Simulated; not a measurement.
Molecule: sum formula TaO$_{2}$H$_{2}$ (charge 0, quartet). The spin state was set by rule; other spins were not relaxed. 
Geometry from a B3LYP-D3(BJ)/def2-TZVP optimisation:
```xyz
5

Ta     0.0000     0.0000     0.0000
O      0.0000     0.0000    -1.9019
H      0.0000     0.0000    -2.8555
O      0.0000     0.0000     1.9019
H      0.0000     0.0000     2.8555
```
Charge 0, spin multiplicity 4.

Total electronic energies in hartree. Cores are frozen in the correlated levels unless marked. Open shells are spin-unrestricted. Spin-orbit coupling is left out. The frozen core is the preceding noble-gas configuration, with the filled d and f shells of earlier blocks. Past Kr the def2 sets carry scalar-relativistic core potentials. Basis-set limits of correlation are two-point, X^-3; Hartree-Fock from the larger set. The bracket is a focal-point correction in the basis named.

| level | program | energy (Eh) |
|---|---|---|
| HF/def2-QZVPP | unnamed code | -207.44388 |
| RI-HF/def2-QZVPPD | unnamed code | -207.44405 |
| revPBE-D3(BJ)/def2-TZVPD | unnamed code + dftd3 | -208.78557 |
| r2SCAN/def2-TZVPD | unnamed code | ? |
| B3LYP-D3(BJ)/def2-TZVPD | unnamed code + dftd3 | -208.79076 |
| PBE0-D3(BJ)/def2-TZVP | unnamed code + dftd3 | ? |
| PBE0-D4/def2-TZVPD | unnamed code + dftd4 | ? |
| HSE06/def2-TZVPD | unnamed code | -208.58531 |
| LC-wPBE-D3(BJ)/def2-TZVPD | unnamed code + dftd3 | -208.69702 |
| wB97X-V/def2-TZVPD | unnamed code | -208.66642 |
| wB97X/def2-TZVPD | unnamed code | -208.71635 |
| CCSD/def2-TZVPPD | unnamed code | -208.03275 |
| CCSD(T)/def2-TZVPPD | unnamed code | -208.05756 |
| RI-MP2/CBS(def2-TZVPPD,def2-QZVPPD)+[CCSD(T)-MP2]/def2-SVPD | unnamed code | -208.1344 |
| RI-MP2/CBS(def2-TZVPPD,def2-QZVPPD)+[CCSD(T)-MP2]/def2-TZVPPD | unnamed code | -208.1374 |

Q: Complete the blanks.

A: 
- r2SCAN/def2-TZVPD, energy (Eh): -208.72612
- PBE0-D3(BJ)/def2-TZVP, energy (Eh): -208.59301
- PBE0-D4/def2-TZVPD, energy (Eh): -208.59518
